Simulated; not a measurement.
`CO[Si]([SiH3])(Cl)Cl` + `NC(O)=S` → `CO[Si](O)(Cl)Cl` + `NC([SiH3])=S`  (formal exchange of groups at the Si–Si bond)

Program: an electronic-structure code. Geometries: PBE0-D4/def2-TZVP. ΔE: electronic, gas phase. CCSD(T)/CBS is the MP2 limit (def2-TZVPP, def2-QZVPP) plus CCSD(T) − MP2 in def2-TZVPP, frozen cores. Functionals use def2-TZVPP. Each species was taken in one conformer, which may not be the lowest.

Task: Is it downhill or uphill in electronic energy at CCSD(T)/CBS, and by how much? (An estimate is asked.)

Result: the program gave: Downhill: ΔE = -1.20 eV.

Task: What do these levels give: PBE0-D4, ωB97M-V, PBE, r2SCAN, PBE0, MP2/def2-TZVPP, SCS-MP2/def2-TZVPP, CCSD/def2-TZVPP, MP2/def2-QZVPP, HF/CBS(def2), MP2/CBS(def2), CCSD/CBS(def2)? (An estimate is asked.)

Result: Computed: PBE0-D4 -0.93, ωB97M-V -1.12, PBE -0.87, r2SCAN -1.05, PBE0 -0.93, MP2/def2-TZVPP -1.25, SCS-MP2/def2-TZVPP -1.24, CCSD/def2-TZVPP -1.17, MP2/def2-QZVPP -1.28, HF/CBS(def2) -1.16, MP2/CBS(def2) -1.28, CCSD/CBS(def2) -1.19 eV.

Largest T1 diagnostic among the species: 0.018.

From PBE to PBE0 (25 % exact exchange), in def2-TZVPP and without D4, ΔE moves by −0.05 eV. In def2-TZVPP, CCSD(T) changes the Hartree–Fock value by −0.04 eV (the triples alone add −0.00 eV) and MP2 changes it by −0.13 eV.

Wall-clock times of runs on species here (7 to 12 atoms): PBE0-D4/def2-TZVPP single point (4 runs), 1.7 to 19 s each on 2 threads, plus one NVIDIA H100 GPU for one of the runs; PBE0-D4/def2-TZVP vibrational analysis (2 runs), 78 s to 2.5 min each on 2 threads. They ran on AMD EPYC 7R13 or Arm Neoverse V1 (where recorded). Some hosts and some GPUs were shared, and the program was a development build.
